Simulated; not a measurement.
Geometry optimisation, RKS BLYP/def2-SVP.

Input:

```yaml
crystal:
  periodic: [false, false, false]
  atoms:
    - { symbol: Ge, position_ang: [-0.504249, -0.194531, -0.415067] }
    - { symbol: H, position_ang: [0.077233, 0.751691, 2.108512] }
    - { symbol: F, position_ang: [1.008685, -0.7846, 0.234662] }
    - { symbol: F, position_ang: [-0.303563, 1.532578, -0.575253] }
    - { symbol: H, position_ang: [-0.724692, -0.817044, -1.808849] }
    - { symbol: O, position_ang: [-1.822562, -0.522622, 0.730779] }
    - { symbol: H, position_ang: [-2.524445, -1.056709, 0.303113] }
    - { symbol: H, position_ang: [-0.612907, 0.584537, 2.222802] }
basis:
  gaussian: { orbitals: def2-SVP }
hamiltonian:
  xc: blyp
relax:
  f_tol: 0.03
  max_steps: 50
```

Run as:

```bash
$ dft run input.yaml --threads 2 --pin off --max-ram 3072MiB --backend cpu --events-out ev --progress --plain --runs-dir out
```

Problem. Where does it end, and by what steps?

Solution. The run ended unconverged. The force dipped under the threshold on the way, but the program's further checks kept it going. After 49 steps the energy has fallen by 0.310 eV; H7 moved furthest, 2.47 Å.

```json
{"step": "0", "energy less start (eV)": "0.0000", "largest force component (eV/Å)": "1.776", "accepted": "yes"}
{"step": "2", "energy less start (eV)": "-0.1380", "largest force component (eV/Å)": "0.054", "accepted": "yes"}
{"step": "4", "energy less start (eV)": "-0.1451", "largest force component (eV/Å)": "0.032", "accepted": "yes"}
{"step": "6", "energy less start (eV)": "-0.1530", "largest force component (eV/Å)": "0.054", "accepted": "yes"}
{"step": "8", "energy less start (eV)": "-0.1600", "largest force component (eV/Å)": "0.190", "accepted": "yes"}
{"step": "10", "energy less start (eV)": "-0.1783", "largest force component (eV/Å)": "0.211", "accepted": "yes"}
{"step": "12", "energy less start (eV)": "-0.1468", "largest force component (eV/Å)": "1.723", "accepted": "no"}
{"step": "14", "energy less start (eV)": "-0.2028", "largest force component (eV/Å)": "0.450", "accepted": "yes"}
{"step": "16", "energy less start (eV)": "-0.2190", "largest force component (eV/Å)": "0.153", "accepted": "yes"}
{"step": "18", "energy less start (eV)": "-0.2117", "largest force component (eV/Å)": "0.976", "accepted": "no"}
{"step": "20", "energy less start (eV)": "-0.2338", "largest force component (eV/Å)": "0.326", "accepted": "yes"}
{"step": "22", "energy less start (eV)": "-0.2438", "largest force component (eV/Å)": "1.039", "accepted": "no"}
{"step": "24", "energy less start (eV)": "-0.2673", "largest force component (eV/Å)": "0.168", "accepted": "yes"}
{"step": "26", "energy less start (eV)": "-0.2766", "largest force component (eV/Å)": "0.145", "accepted": "yes"}
{"step": "28", "energy less start (eV)": "-0.2897", "largest force component (eV/Å)": "0.082", "accepted": "yes"}
{"step": "30", "energy less start (eV)": "-0.2915", "largest force component (eV/Å)": "0.064", "accepted": "yes"}
{"step": "32", "energy less start (eV)": "-0.2947", "largest force component (eV/Å)": "0.078", "accepted": "yes"}
{"step": "34", "energy less start (eV)": "-0.2961", "largest force component (eV/Å)": "0.128", "accepted": "yes"}
{"step": "36", "energy less start (eV)": "-0.2950", "largest force component (eV/Å)": "0.416", "accepted": "no"}
{"step": "38", "energy less start (eV)": "-0.2977", "largest force component (eV/Å)": "0.019", "accepted": "yes"}
{"step": "40", "energy less start (eV)": "-0.2997", "largest force component (eV/Å)": "0.204", "accepted": "yes"}
{"step": "42", "energy less start (eV)": "-0.3031", "largest force component (eV/Å)": "0.088", "accepted": "yes"}
{"step": "44", "energy less start (eV)": "-0.3057", "largest force component (eV/Å)": "0.124", "accepted": "yes"}
{"step": "46", "energy less start (eV)": "-0.3083", "largest force component (eV/Å)": "0.076", "accepted": "yes"}
{"step": "48", "energy less start (eV)": "-0.3093", "largest force component (eV/Å)": "0.100", "accepted": "yes"}
{"step": "49", "energy less start (eV)": "-0.3098", "largest force component (eV/Å)": "0.037", "accepted": "yes"}
```

```xyz
8
Properties=species:S:1:pos:R:3
Ge -0.494 -0.298 -0.941
H -0.714 -0.246 3.778
F 1.144 0.316 -0.857
F -1.191 0.559 -2.301
H -0.526 -1.817 -1.147
O -1.372 0.131 0.544
H -1.392 1.098 0.701
H -0.863 -0.250 3.024
```

Run time: 72 s on 2 threads of Arm Neoverse V1, with other jobs on the host, peak memory 0.12 GiB.
